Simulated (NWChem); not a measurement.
System: InH5SO3; SMILES of its parts S.[OH][In]([OH])[OH]

NWChem input:

```
start job
memory heap 200 mb stack 900 mb global 1100 mb
geometry units angstroms noautoz
  In     0.039802     0.527827    -0.020247
  O      1.709186     0.547845     1.079989
  H      2.404593     1.069106     0.662651
  O     -0.182450     1.658743    -1.649621
  H     -1.094607     1.640643    -1.961801
  O     -1.594834    -0.141049     1.026470
  H     -1.630356     0.142744     1.947599
  S     -0.147722    -2.186314    -0.538652
  H      0.825509    -2.365985     0.383527
  H     -1.065047    -1.719824     0.408738
end
basis spherical
  In library def2-svp
  O library def2-svp
  H library def2-svp
  S library def2-svp
end
ecp
  In library def2-ecp
end
dft
  xc b3lyp
  iterations 200
  convergence nolevelshifting
end
task dft gradient
```

NWChem printed, in part:

```
             Northwest Computational Chemistry Package (NWChem) 7.3.0
             --------------------------------------------------------

 C1  symmetry detected

                             Geometry "geometry" -> ""
                             -------------------------

 Output coordinates in angstroms (scale by  1.889725989 to convert to a.u.)

  No.       Tag          Charge          X              Y              Z
 ---- ---------------- ---------- -------------- -------------- --------------
    1 In                  49.0000     0.00260482    -0.46453921    -0.04102538
    2 O                    8.0000     1.93333984    -0.77716082     0.37405642
    3 H                    1.0000     2.04543361    -1.41683603     1.08660505
    4 O                    8.0000    -1.45853015    -1.54632765     0.78240947
    5 H                    1.0000    -2.30456826    -1.36687074     0.35599525
    6 O                    8.0000    -0.28056404     0.49205126    -1.83540452
    7 H                    1.0000     0.32415335     0.22429192    -2.53747341
    8 S                   16.0000    -0.17201622     2.23640091     0.54625679
    9 H                    1.0000     1.17874507     2.24393839     0.61879281
   10 H                    1.0000    -0.17310547     1.94698077    -0.82227552

 Effective nuclear repulsion energy (a.u.)     643.4246687210

                                 NWChem DFT Module
                                 -----------------

 Summary of "ao basis" -> "ao basis" (spherical)
 ------------------------------------------------------------------------------
       Tag                 Description            Shells   Functions and Types
 ---------------- ------------------------------  ------  ---------------------
 In                         def2-svp                10       26   4s4p2d
 O                          def2-svp                 6       14   3s2p1d
 H                          def2-svp                 3        5   2s1p
 S                          def2-svp                 8       18   4s3p1d

            General Information
            -------------------
          SCF calculation type: DFT
          Wavefunction type:  closed shell.
          No. of atoms     :    10
          No. of electrons :    66
           Alpha electrons :    33
            Beta electrons :    33
          Charge           :     0
          Spin multiplicity:     1
          Use of symmetry is: off; symmetry adaption is: off
          Maximum number of iterations: 200
          AO basis - number of functions:   111
                     number of shells:    51
          Convergence on energy requested:  1.00D-06
          Convergence on density requested:  1.00D-05
          Convergence on gradient requested:  5.00D-04

              XC Information
              --------------
                         B3LYP Method XC Potential
                     Hartree-Fock (Exact) Exchange  0.200
                        Slater Exchange Functional  0.800 local
                    Becke 1988 Exchange Functional  0.720 non-local
              Lee-Yang-Parr Correlation Functional  0.810
                  VWN I RPA Correlation Functional  0.190 local

             Grid Information
             ----------------
          Grid used for XC integration:  medium
          Radial quadrature: Mura-Knowles
          Angular quadrature: Lebedev.
          Tag              B.-S. Rad. Rad. Pts. Rad. Cut. Ang. Pts.
          ---              ---------- --------- --------- ---------
          In                  1.55      123          10.0       590
          O                   0.60       49          12.0       434
          H                   0.35       45          12.0       434
          S                   1.00       88          11.0       590
          Grid pruning is: on
          Number of quadrature shells:   583
          Spatial weights used:  Erf1

      Superposition of Atomic Density Guess
      -------------------------------------

 Sum of atomic energies:        -841.96747699

      Non-variational initial energy
      ------------------------------

 Total energy =    -813.825807
 1-e energy   =   -1899.783306
 2-e energy   =     732.735784
 HOMO         =      -0.350847
 LUMO         =      -0.088199

   convergence    iter        energy       DeltaE   RMS-Dens  Diis-err
 ---------------- ----- ----------------- --------- --------- ---------
 d= 0,ls=0.0,diis     1   -816.6230952096 -1.17D+03  2.26D-02  1.58D+00
 d= 0,ls=0.0,diis     2   -816.2239543150  3.99D-01  1.39D-02  5.67D+00
 d= 0,ls=0.0,diis     3   -816.8163468169 -5.92D-01  1.37D-03  2.75D-02
 d= 0,ls=0.0,diis     4   -816.8187946556 -2.45D-03  6.32D-04  5.59D-03
 d= 0,ls=0.0,diis     5   -816.8191626131 -3.68D-04  2.86D-04  2.68D-03
  Resetting Diis
 d= 0,ls=0.0,diis     6   -816.8194268020 -2.64D-04  5.14D-05  4.23D-05
 d= 0,ls=0.0,diis     7   -816.8194323973 -5.60D-06  2.23D-05  1.68D-06
 d= 0,ls=0.0,diis     8   -816.8194321470  2.50D-07  1.31D-05  4.07D-06
 d= 0,ls=0.0,diis     9   -816.8194325974 -4.50D-07  3.02D-06  2.19D-07

         Total DFT energy =     -816.819432597358
      One electron energy =    -1904.331237419438
           Coulomb energy =      804.506302077258
    Exchange-Corr. energy =      -70.216211944538
 Nuclear repulsion energy =      353.221714689359

 Numeric. integr. density =       66.000003956655

                       DFT Final Molecular Orbital Analysis
                       ------------------------------------

 Vector   31  Occ=2.000000D+00  E=-2.854629D-01
              MO Center= -2.5D-02,  3.5D-02, -8.1D-01, r^2= 4.2D+00
   Bfn.  Coefficient  Atom+Function         Bfn.  Coefficient  Atom+Function
  ----- ------------  ---------------      ----- ------------  ---------------
    69      0.371841   6 O  py               68      0.286604   6 O  px
    72      0.279939   6 O  py               51     -0.228745   4 O  pz
    71      0.224741   6 O  px               96      0.195863   8 S  pz
    32     -0.184384   2 O  pz               54     -0.168290   4 O  pz
    31     -0.160808   2 O  py               34     -0.133388   2 O  py

 Vector   32  Occ=2.000000D+00  E=-2.819617D-01
              MO Center= -1.0D+00, -5.0D-01,  4.5D-01, r^2= 4.3D+00
   Bfn.  Coefficient  Atom+Function         Bfn.  Coefficient  Atom+Function
  ----- ------------  ---------------      ----- ------------  ---------------
    50      0.418168   4 O  py               95      0.325746   8 S  py
    53      0.314532   4 O  py               51      0.296193   4 O  pz
    54      0.225098   4 O  pz               92      0.223558   8 S  py
    68      0.149104   6 O  px               89      0.126974   8 S  py
    70      0.126332   6 O  pz               71      0.116275   6 O  px

 Vector   33  Occ=2.000000D+00  E=-2.793511D-01
              MO Center=  1.0D+00, -3.3D-01,  2.4D-01, r^2= 4.1D+00
   Bfn.  Coefficient  Atom+Function         Bfn.  Coefficient  Atom+Function
  ----- ------------  ---------------      ----- ------------  ---------------
    31      0.381067   2 O  py               32      0.341214   2 O  pz
    34      0.288755   2 O  py               35      0.264844   2 O  pz
    95      0.253656   8 S  py               51     -0.184178   4 O  pz
    92      0.176578   8 S  py               68      0.150916   6 O  px
    54     -0.141311   4 O  pz               71      0.122260   6 O  px

 Vector   34  Occ=0.000000D+00  E=-5.320304D-02
              MO Center= -2.9D-02, -5.7D-01, -4.2D-02, r^2= 4.8D+00
   Bfn.  Coefficient  Atom+Function         Bfn.  Coefficient  Atom+Function
  ----- ------------  ---------------      ----- ------------  ---------------
     4      0.693279   1 In s                 3      0.481040   1 In s
    48     -0.337149   4 O  s                 1     -0.333325   1 In s
    29     -0.298809   2 O  s                67     -0.283422   6 O  s
    95      0.234657   8 S  py               30      0.222377   2 O  px
    33      0.207149   2 O  px               42      0.164590   3 H  s

 Vector   35  Occ=0.000000D+00  E= 7.425128D-03
              MO Center=  2.9D-01,  9.3D-01,  2.0D-01, r^2= 6.3D+00
   Bfn.  Coefficient  Atom+Function         Bfn.  Coefficient  Atom+Function
  ----- ------------  ---------------      ----- ------------  ---------------
   103      0.761735   9 H  s                94     -0.566916   8 S  px
    15      0.469118   1 In py               87     -0.413463   8 S  s
    96     -0.358854   8 S  pz              108     -0.359242  10 H  s
    16      0.254155   1 In pz              102      0.248013   9 H  s
    14     -0.209539   1 In px               86     -0.189297   8 S  s

[...]

                         DFT ENERGY GRADIENTS

    atom               coordinates                        gradient
                 x          y          z           x          y          z
   1 In      0.004922  -0.877852  -0.077527    0.000236   0.001575   0.000035
   2 O       3.653483  -1.468621   0.706864   -0.003931  -0.001270   0.001498
   3 H       3.865309  -2.677432   2.053386   -0.000669   0.002363  -0.002567
   4 O      -2.756222  -2.922136   1.478540    0.000500   0.003131  -0.003468
   5 H      -4.355003  -2.583011   0.672733    0.003153  -0.000405   0.001433
   6 O      -0.530189   0.929842  -3.468412    0.002473  -0.001566   0.002061
   7 H       0.612561   0.423850  -4.795129   -0.001952   0.000937   0.002686
   8 S      -0.325064   4.226185   1.032276    0.001218  -0.003354  -0.001108
   9 H       2.227505   4.240429   1.169349   -0.001028  -0.000227  -0.000172
  10 H      -0.327122   3.679260  -1.553875    0.000000  -0.001185  -0.000399
```

Level: B3LYP/def2-SVP with def2 effective core potentials on In. Geometry: optimised at PBE0/def2-SVP. Not confirmed as a minimum by frequencies. def2 effective core potentials on In; no spin-orbit coupling.
